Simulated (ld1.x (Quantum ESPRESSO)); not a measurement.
Am: TM pseudisation with PBE, scalar-relativistic reference atom.

americium, norm-conserving Troullier–Martins (Kleinman–Bylander form), made with ld1.x (Quantum ESPRESSO) 7.5 (PBE, scalar-relativistic). Core [Xe] 4f14 5d10 5f7, reference 6s2 6p6 6d0 7s1 7p0 (charge +1). Waves: 6s (bound): rc 2.20 bohr; 6p (bound): rc 1.85 bohr; 6d (bound, empty): rc 3.00 bohr. Local part: the d channel. Core correction: a·sin(br)/r model core inside 1.05 bohr.

Occupied shells without a wave of their own: 7s. They enter only through the test configuration that unscreens the potential, and ld1.x also counts them in the model core charge.

All-electron outer shells of the reference configuration (PBE, scalar-relativistic, ld1.x):

| shell | level (eV) | outermost node (bohr) | outermost maximum (bohr) |
| --- | --- | --- | --- |
| 6s | -57.16 | 0.73 | 1.26 |
| 6p | -29.20 | 0.83 | 1.52 |
| 7s | -9.03 | 1.65 | 3.27 |
| 5f | -8.81 | 0.41 | 0.96 |
| 6d | -6.73 | 1.01 | 2.33 |
| 7p | -5.08 | 2.11 | 4.46 |

**Question.** Estimate the cutoffs (Ry, on a coarse ladder) from which the occupation-weighted sum of valence levels, in a spherical-Bessel basis at the reference potential, stays within 10 and 1 mRy of its value at 400 Ry.

**Answer.** 45 Ry and 70 Ry.

**Question.** What does a ghost test show?

**Answer.** No extra level below or beside the all-electron valence levels (s, p, d, f tested).

**Question.** Which valence shell sets the plane-wave cutoff?

**Answer.** 6p: its level needs 50 Ry to come within 1 mRy, against 35 Ry for 6s.

**Question.** Tests: 6s2 6p6 6d0 7s2 7p0; 6s2 6p6 6d0 7s0 7p0; 6s2 6p6 6d0 7s1.5 7p0; 6s2 6p5 6d0 7s2 7p0; 6s2 6p6 6d0.5 7s1.5 7p0; 6s2 6p6 6d1 7s0 7p0; 6s2 6p6 6d1 7s1 7p0. Which has the largest error in its energy relative to the reference configuration, and how large is it?

**Answer.** 6s2 6p6 6d0 7s0 7p0, with -1904 meV (all-electron minus pseudo) on +11.88 eV.

ld1.x takes every shell without a wave as core, so the model core holds the 7s electrons as well and exchange and correlation see them twice. This cancels in the reference configuration, but the file is broken for other ones, and its errors say nothing about a proper core correction.

The run behind this needed 2.1 s of wall time on one thread (processor not recorded).
